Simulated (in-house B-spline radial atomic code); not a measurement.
Neutral meitnerium: [Rn] 5f14 6d7 7s2

Level of theory: Dirac-Kohn-Sham B3LYP, spherical fractional occupations, Fermi nucleus of rms radius 6.01962 fm; calculated with a radial B-spline atomic code at the basis-set limit.

Effective charges: Z_r = [3n² - l(l+1)]/(2<r>) from the radius, Z_e = n√(-2ε) from the energy, and Slater's rules. Values are occupation-weighted means over j. An effective charge above Z reflects the relativistic contraction of the inner shells.

```csv
shell,electrons,ε (eV),<r> (bohr),Z_r,Z_e,Slater
1s,2,-177990,0.01034,145.00,114.38,108.70
2s,2,-35724,0.04245,141.35,102.48,104.85
2p,6,-28555,0.04177,119.71,91.62,104.85
3s,2,-9511.9,0.1121,120.47,79.32,97.75
3p,6,-7550.8,0.1191,104.95,70.67,97.75
3d,10,-5832.1,0.112,93.76,62.11,87.85
4s,2,-2678.9,0.2407,99.70,56.13,81.25
4p,6,-2030.4,0.2644,86.98,48.86,81.25
4d,10,-1401.3,0.2771,75.79,40.59,69.85
4f,14,-874.34,0.2645,68.06,32.07,58.45
5s,2,-674.87,0.4799,78.14,35.21,51.35
5p,6,-457.08,0.5452,66.95,28.98,51.35
5d,10,-236.29,0.627,55.02,20.84,37.85
6s,2,-115.16,1.005,53.75,17.46,19.35
6p,6,-57.683,1.247,42.49,12.35,19.35
5f,14,-52.355,0.7784,40.47,9.81,26.45
7s,2,-8.9055,2.707,27.15,5.66,3.90
6d,7,-6.4879,2.001,25.49,4.14,6.90
```

The least bound orbital is 6d5/2 at -5.615 eV, while the most diffuse is 7s1/2 (<r> = 2.707 bohr against 2.075 bohr): energy order and size order differ.

Spin-orbit splittings of the orbital energies (j = l + 1/2 above j = l - 1/2 when positive): 2p 9298 eV, 3p 2237 eV, 3d 395 eV, 4p 631.2 eV, 4d 105 eV, 4f 30.46 eV, 5p 176.2 eV, 5d 25.46 eV, 6p 34.05 eV, 5f 4.97 eV, 6d 2.181 eV.

For the 1s electron the small component carries 19.2 % of the norm, the zero-frequency Breit interaction raises the level by 948 eV, self-energy by 734.4 eV, and vacuum polarisation lowers it by 244.3 eV.

The density falls to 0.001 bohr⁻³ at 4.57 bohr; Σ<r²> = 82.74 bohr² gives, by the non-relativistic formula and without the paramagnetism of open shells, a Langevin diamagnetic susceptibility of -65.53×10⁻⁶ cm³/mol.

Caution: exact exchange at fractional occupations of open shells leaves self-interaction of up to several eV.

The calculation behind this took 4.2 s (wall time) on one thread (processor not recorded).
